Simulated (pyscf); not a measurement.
Optimised with ωB97X-D3(BJ)/def2-SVP in PySCF.

Problem. For the elementary gas-phase step •O–SiH₂–O–SiH₂–CH(F)–F → cyclic H₄O₂Si₂ (SMILES O1[SiH2]O[SiH2]1) + F–CH•–F (doublet surface; C–Si broken, O–Si formed), what barrier and reaction energy does ωB97M-D3(BJ)/def2-TZVP give, measured from the reactant's lowest minimum found?

Solution. ΔE‡ = 54.8 kJ/mol, ΔE = -70.4 kJ/mol. Zero-point energy shifts the barrier by -2.3 kJ/mol. It is a ring closure with loss of a group, with an imaginary mode of 216i cm⁻¹. On the product side the descent ends in a complex of the two products (not fully relaxed), 15.7 kJ/mol under the separated species and 136.9 kJ/mol under the saddle at ωB97X-D3(BJ)/def2-TZVP. The four-membered ring of cyclic H₄O₂Si₂ is held by Si–O bonds; its short Si–Si distance across the ring is no dative bond. This is the saddle that the search found; another between the same sides may lie lower.
